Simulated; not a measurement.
Input:
A basis named .json is the Basis Set Exchange file of that set.

Input:
```yaml
crystal:
  periodic: [false, false, false]
  atoms:
    - {symbol: Si, position_ang: [-0.36500329, -0.33486679, -0.05555181]}
    - {symbol: O, position_ang: [-1.47066482, -1.34923935, -0.22382837]}
    - {symbol: Cl, position_ang: [-0.40165457, 1.56710758, -0.72588034]}
    - {symbol: Cl, position_ang: [1.39432308, -0.65639877, 0.87695989]}
basis:
  gaussian:
    orbitals: cc-pV_T+d_Z.json
hamiltonian:
  xc: pbe
magnetization: {spin_polarized: false}
correlation: {method: rpa, electrons: outside_noble_gas}
```

Question: What final total energy does it print?

Answer: -1284.07423 Eh (RPA@PBE/cc-pV(T+d)Z). The basis has 147 functions.
